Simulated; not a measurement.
Values are calculated unless marked as measured or tabulated.
All-electron atom: C2+ in [He] 2s1 2p1 (not the ground configuration). Code: a radial shooting solver on a logarithmic mesh with Libxc functionals. Model: Dirac Kohn-Sham, PBE, spin-unpolarised, spherical densities, point nucleus; open shells fill j = l - 1/2 first.

Normalised radial functions P(r) = r R(r) (large component), r in bohr:

r         1s1/2   2p1/2
0.01692  0.4249  0.0023
0.02293  0.5553  0.0042
0.03108  0.7165  0.0075
0.04212  0.9087  0.0133
0.05664  1.1201  0.0230
0.07676  1.3468  0.0398
0.104    1.5540  0.0676
0.141    1.6971  0.1121
0.1911   1.7229  0.1802
0.259    1.5880  0.2782
0.3482   1.2974  0.4045
0.4718   0.8928  0.5579
0.6395   0.4913  0.7101
0.8667   0.2016  0.8193
1.175    0.0559  0.8257
1.579    0.0096  0.6951
2.14     0.0008  0.4584
2.9      0.0000  0.2215
3.931    0.0000  0.0698

1s1/2: eigenvalue -307.96 eV, 0 radial nodes, <r> = 0.270 bohr, 90 % of the charge inside 0.485 bohr. 2p1/2: eigenvalue -31.403 eV, 0 radial nodes, <r> = 1.33 bohr, 90 % of the charge inside 2.18 bohr.

The calculation behind this took 0.05 s of wall time on one thread of Intel Xeon Platinum 8375C. The host was shared with other jobs.
